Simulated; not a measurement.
Results at the PBE0-D4/def2-TZVP geometry: HOMO–LUMO gap (ωB97M-V/def2-TZVPP) 10.00 eV; HOMO energy (PBE0/def2-TZVPP) -6.56 eV; HOMO–LUMO gap (PBE0/def2-TZVPP) 6.27 eV.

Each molecule was computed in one conformer, which needn't be the lowest.

(1) Which molecule gave them?
A. `C/C=C/O`
B. `O/C=C/[SiH2][SiH3]`
C. `CC=C=C(O)Cl`
D. `COC1[SiH2][SiH2]1`

## Answers

(1) D. The others give `CC=C=C(O)Cl`: 10.36, -6.63, 6.06; `C/C=C/O`: 11.29, -6.40, 7.41; `O/C=C/[SiH2][SiH3]`: 10.80, -6.84, 6.75.

Wall times of runs on species here: PBE0-D4/def2-TZVP vibrational analysis (2 runs), 83 s to 3 min each. They ran on 2 to 4 threads of Intel Xeon 6975P-C or Intel Xeon Platinum 8488C. Shared hosts; development build.
